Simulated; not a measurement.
Species: Ga7P7H20 nanodot (charge 0, multiplicity 1).

Computed with PBE-D3(BJ)/def2-SVP. No frequencies were computed at this level.

Input:
```yaml
crystal:
  periodic: [false, false, false]
  atoms:
    - { symbol: P, position_ang: [-2.100831, 0.635483, 0.623585] }
    - { symbol: Ga, position_ang: [-0.82867, -0.80547, 2.04786] }
    - { symbol: Ga, position_ang: [-0.821288, 2.064081, -0.807567] }
    - { symbol: P, position_ang: [0.603804, -2.089193, 0.625226] }
    - { symbol: P, position_ang: [0.603814, 0.635649, -2.093544] }
    - { symbol: Ga, position_ang: [2.017857, -0.817589, -0.825005] }
    - { symbol: Ga, position_ang: [-3.62194, -0.755685, -0.738767] }
    - { symbol: P, position_ang: [-2.014559, -2.000241, -2.004967] }
    - { symbol: Ga, position_ang: [-0.742524, -3.613046, -0.777171] }
    - { symbol: Ga, position_ang: [-0.731999, -0.779228, -3.615196] }
    - { symbol: P, position_ang: [0.731742, 0.734265, 3.343287] }
    - { symbol: P, position_ang: [0.738994, 3.347335, 0.74022] }
    - { symbol: Ga, position_ang: [2.282104, 2.267822, 2.273323] }
    - { symbol: P, position_ang: [3.334306, 0.723365, 0.723477] }
    - { symbol: H, position_ang: [-2.794898, 1.484784, 1.47895] }
    - { symbol: H, position_ang: [-1.615625, -1.584911, 3.149388] }
    - { symbol: H, position_ang: [-1.604155, 3.168953, -1.586283] }
    - { symbol: H, position_ang: [1.465309, -2.774536, 1.475702] }
    - { symbol: H, position_ang: [1.467893, 1.48087, -2.781932] }
    - { symbol: H, position_ang: [3.113087, -1.604237, -1.613239] }
    - { symbol: H, position_ang: [-4.386068, 0.267778, -1.628993] }
    - { symbol: H, position_ang: [-4.347593, -1.654562, 0.304565] }
    - { symbol: H, position_ang: [-2.816545, -2.80072, -2.805308] }
    - { symbol: H, position_ang: [0.311431, -4.320459, -1.678644] }
    - { symbol: H, position_ang: [-1.624284, -4.396118, 0.238459] }
    - { symbol: H, position_ang: [0.328774, -1.685805, -4.30631] }
    - { symbol: H, position_ang: [-1.610473, 0.226844, -4.413651] }
    - { symbol: H, position_ang: [0.014483, 1.462714, 4.281194] }
    - { symbol: H, position_ang: [1.456046, -0.000384, 4.270974] }
    - { symbol: H, position_ang: [0.018248, 4.283326, 1.467684] }
    - { symbol: H, position_ang: [1.464344, 4.276908, 0.009209] }
    - { symbol: H, position_ang: [3.188798, 3.167809, 3.17603] }
    - { symbol: H, position_ang: [4.266607, -0.006967, 1.446198] }
    - { symbol: H, position_ang: [4.267909, 1.449147, -0.00228] }
basis:
  gaussian: { orbitals: def2-svp }
hamiltonian:
  xc: pbe
  dispersion: d3bj
relax:
  max_steps: 150
  f_tol: 0.02
scf:
  lower_state_search: "off"
```

Output:

```
Functional definition: PBE
these checks for a lower state are left out or cut short: stability, starts, cluster_reference, orbital_swaps, neighbouring_geometries, increment
5094 factors; their error is unknown
mean field evaluation 1: about -431836.5235 eV, gradient 8.3e1 eV
mean field evaluation 2: about -431825.7151 eV, gradient 1.2e2 eV
mean field evaluation 4: about -431846.9320 eV, gradient 7.3e0 eV
mean field evaluation 8: about -431847.0722 eV, gradient 1.8e-1 eV
mean field evaluation 16: about -431846.8918 eV, gradient 1.3e-4 eV
mean field -431846.89182649 eV, -15870.0805582869 hartree, gradient 1.4e-6 eV, S^2 0.000000; 0 other end points of the search recorded, 0 dependent functions left out
reference -431846.89191467 eV, -15870.0805615276 hartree; 171, 171 occupied and 279, 279 virtual orbitals, 5094 factors
relax step   1: F+E_penalty+E_count = -431848.84233737 eV  Δ(F+E_penalty+E_count) = +0.000e0 eV  max|allowed force component| = 1.491e0 eV/Å  Δτ_max = 0.0000 Å  (18 SCF iters, accepted)
these checks for a lower state are left out or cut short: stability, starts, cluster_reference, orbital_swaps, neighbouring_geometries, increment
5094 factors; their error is unknown
mean field -431847.16409765 eV, -15870.0905640674 hartree, gradient 1.7e-6 eV, S^2 0.000000; 0 other end points of the search recorded, 0 dependent functions left out
reference -431847.16418494 eV, -15870.0905672754 hartree; 171, 171 occupied and 279, 279 virtual orbitals, 5094 factors
relax step   2: F+E_penalty+E_count = -431849.16187077 eV  Δ(F+E_penalty+E_count) = -3.195e-1 eV  max|allowed force component| = 4.357e-1 eV/Å  Δτ_max = 0.1120 Å  (19 SCF iters, accepted)
these checks for a lower state are left out or cut short: stability, starts, cluster_reference, orbital_swaps, neighbouring_geometries, increment
5094 factors; their error is unknown
mean field evaluation 32: about -431847.2304 eV, gradient 3.3e-5 eV
mean field -431847.23036803 eV, -15870.0929994590 hartree, gradient 1.4e-6 eV, S^2 0.000000; 0 other end points of the search recorded, 0 dependent functions left out
reference -431847.23045521 eV, -15870.0930026628 hartree; 171, 171 occupied and 279, 279 virtual orbitals, 5094 factors
relax step   3: F+E_penalty+E_count = -431849.22159003 eV  Δ(F+E_penalty+E_count) = -5.972e-2 eV  max|allowed force component| = 2.563e-2 eV/Å  Δτ_max = 0.0786 Å  (19 SCF iters, accepted)
these checks for a lower state are left out or cut short: stability, starts, cluster_reference, orbital_swaps, neighbouring_geometries, increment
5094 factors; their error is unknown
mean field -431847.23108908 eV, -15870.0930259573 hartree, gradient 1.1e-6 eV, S^2 0.000000; 0 other end points of the search recorded, 0 dependent functions left out
reference -431847.23117625 eV, -15870.0930291604 hartree; 171, 171 occupied and 279, 279 virtual orbitals, 5094 factors
relax step   4: F+E_penalty+E_count = -431849.22399191 eV  Δ(F+E_penalty+E_count) = -2.402e-3 eV  max|allowed force component| = 9.376e-3 eV/Å  Δτ_max = 0.0347 Å  (20 SCF iters, accepted)
Total energy: -431849.22407908 eV, -15870.1662669886 hartree
Atom 0 at    -2.039148     0.614296     0.609277 Å, force     0.002556    -0.001251    -0.000483 eV/Å
Atom 1 at    -0.798740    -0.788489     2.049917 Å, force    -0.001921    -0.004265     0.001487 eV/Å
Atom 2 at    -0.796203     2.055318    -0.790859 Å, force    -0.002612     0.001483    -0.003903 eV/Å
Atom 3 at     0.601397    -2.032744     0.609692 Å, force     0.000063     0.002575    -0.001299 eV/Å
Atom 4 at     0.601831     0.613750    -2.035606 Å, force     0.000346    -0.001594     0.002523 eV/Å
Atom 5 at     2.040191    -0.791410    -0.794784 Å, force     0.002224    -0.004025    -0.002749 eV/Å
Atom 6 at    -3.620157    -0.735750    -0.728999 Å, force    -0.002284     0.006571     0.006159 eV/Å
Atom 7 at    -1.974169    -1.970304    -1.971645 Å, force    -0.001624    -0.002453    -0.002161 eV/Å
Atom 8 at    -0.729473    -3.618270    -0.742627 Å, force     0.007445    -0.003069     0.007533 eV/Å
Atom 9 at    -0.726475    -0.743497    -3.619148 Å, force     0.006499     0.007103    -0.002742 eV/Å
Atom 10 at     0.707687     0.707231     3.297168 Å, force     0.004610     0.005237    -0.003304 eV/Å
Atom 11 at     0.709910     3.297990     0.709680 Å, force     0.004602    -0.003546     0.004997 eV/Å
Atom 12 at     2.217824     2.213150     2.215574 Å, force    -0.006046    -0.009376    -0.008545 eV/Å
Atom 13 at     3.294344     0.704418     0.704682 Å, force    -0.003241     0.006039     0.005790 eV/Å
Atom 14 at    -2.790932     1.476217     1.472065 Å, force    -0.002191    -0.000716    -0.000722 eV/Å
Atom 15 at    -1.592028    -1.577474     3.156647 Å, force    -0.002435    -0.002949    -0.005156 eV/Å
Atom 16 at    -1.586436     3.165202    -1.578556 Å, force    -0.002776    -0.005655    -0.003130 eV/Å
Atom 17 at     1.466669    -2.780412     1.472748 Å, force    -0.000348    -0.002401    -0.000575 eV/Å
Atom 18 at     1.467221     1.475222    -2.784934 Å, force    -0.000442    -0.000505    -0.002339 eV/Å
Atom 19 at     3.142177    -1.585524    -1.589436 Å, force    -0.004188    -0.002198    -0.002142 eV/Å
Atom 20 at    -4.366148     0.313910    -1.647211 Å, force     0.002045    -0.000840     0.000527 eV/Å
Atom 21 at    -4.346605    -1.658826     0.330422 Å, force     0.000731     0.001427    -0.002215 eV/Å
Atom 22 at    -2.803520    -2.797221    -2.799250 Å, force    -0.001370    -0.001593    -0.001529 eV/Å
Atom 23 at     0.334927    -4.335596    -1.667197 Å, force    -0.002974    -0.000343     0.002012 eV/Å
Atom 24 at    -1.644123    -4.372265     0.304220 Å, force    -0.000039     0.002670    -0.000274 eV/Å
Atom 25 at     0.340743    -1.670251    -4.329664 Å, force    -0.003460     0.002356    -0.000945 eV/Å
Atom 26 at    -1.639430     0.299551    -4.380271 Å, force    -0.000484     0.000417     0.003280 eV/Å
Atom 27 at    -0.025278     1.494794     4.241468 Å, force     0.002237     0.000723     0.001543 eV/Å
Atom 28 at     1.494460    -0.034455     4.235278 Å, force     0.001175     0.003070     0.001365 eV/Å
Atom 29 at    -0.023846     4.240912     1.498161 Å, force     0.001908     0.001273     0.000569 eV/Å
Atom 30 at     1.498244     4.237485    -0.028604 Å, force     0.000825     0.001291     0.002499 eV/Å
Atom 31 at     3.128144     3.117587     3.122242 Å, force    -0.002105    -0.000224    -0.000825 eV/Å
Atom 32 at     4.234730    -0.036569     1.489382 Å, force     0.001497     0.003408     0.001490 eV/Å
Atom 33 at     4.236309     1.490005    -0.033359 Å, force     0.001776     0.001360     0.003267 eV/Å
Dipole moment:     1.399782     1.407169     1.404764 e Å
Checks for a lower state left out: stability, starts, cluster_reference, orbital_swaps, neighbouring_geometries, increment
```

Cost: roughly 2.5 core-minutes.
